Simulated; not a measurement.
Reactions of CH5BClFSSi (`BCS[SiH](F)Cl`).

Program: an electronic-structure code. Geometries: PBE0-D4/def2-TZVP. ΔE: electronic, gas phase. CBS: MP2 limit from def2 TZ/QZ plus the TZ coupled-cluster correction, frozen cores. This one scheme is used for every species. DFT in def2-TZVPP. For Br, Ge, Se outer-core shells are correlated without core-valence functions, which leaves a few kJ/mol of doubt a bond. Scalar relativity is left out up to krypton. Each species was taken in one conformer, which may not be the lowest. Close contacts that the SMILES don't draw, and that count in the energies: S···B 2.11 Å in `BCS[SiH](F)Cl`.

```tsv
reaction	CCSD(T)/CBS(def2) (kJ/mol)
`BCS[SiH](F)Cl` + `BC[SiH2]F` → `BC[SiH](F)Cl` + `BCS[SiH2]F`	19
`BCS[SiH](F)Cl` + `F[SiH2]C#[C][GeH3]` → `F[SiH](Cl)C#[C][GeH3]` + `BCS[SiH2]F`	24
`BCS[SiH](F)Cl` + `BBr` → `BCS[SiH2]F` + `ClBBr`	?
`BCS[SiH](F)Cl` + `[SiH3]N[SiH3]` → `B[SiH2]N[SiH3]` + `CS[SiH](F)Cl`	?
`BCS[SiH](F)Cl` + `C[SeH]` → `C[Se][SiH](F)Cl` + `BCS`	28
`BCS[SiH](F)Cl` + dimethylamine → `BN(C)C` + `CS[SiH](F)Cl`	-137
`BCS[SiH](F)Cl` + `O[SiH2][SiH2]F` → `O[SiH2][SiH](F)Cl` + `BCS[SiH2]F`	21
`BCS[SiH](F)Cl` + `[SiH3][SiH2][SeH]` → `B[Se][SiH2][SiH3]` + `CS[SiH](F)Cl`	?
`BCS[SiH](F)Cl` + `S[SiH2]Cl` → `F[SiH](Cl)S[SiH2]Cl` + `BCS`	28
`BCS[SiH](F)Cl` + `[NH2][GeH2][Cl]` → `F[SiH](Cl)[NH][GeH2][Cl]` + `BCS`	12
```

Q: Fill in the missing values. (An estimate is asked.)

A: Computed: `BCS[SiH](F)Cl` + `BBr` → `BCS[SiH2]F` + `ClBBr`: +40.7 kJ/mol; `BCS[SiH](F)Cl` + `[SiH3]N[SiH3]` → `B[SiH2]N[SiH3]` + `CS[SiH](F)Cl`: +51.4 kJ/mol; `BCS[SiH](F)Cl` + `[SiH3][SiH2][SeH]` → `B[Se][SiH2][SiH3]` + `CS[SiH](F)Cl`: -65.1 kJ/mol.

Largest T1 diagnostic: 0.014, for `B[Se][SiH2][SiH3]`.

Wall times of runs on species here (4 to 12 atoms): PBE0-D4/def2-TZVPP single point (24 runs), 1.4 to 10 s each on 2 to 4 threads, plus one NVIDIA H100 GPU for 2 of the runs; PBE0-D4/def2-TZVP vibrational analysis (20 runs), 18 s to 9 min each on 2 to 4 threads, plus one NVIDIA H100 GPU for one of the runs. They ran on various AMD EPYC, Arm Neoverse and Intel Xeon processors (where recorded). Some hosts and some GPUs were shared with other jobs. The program was a development build.
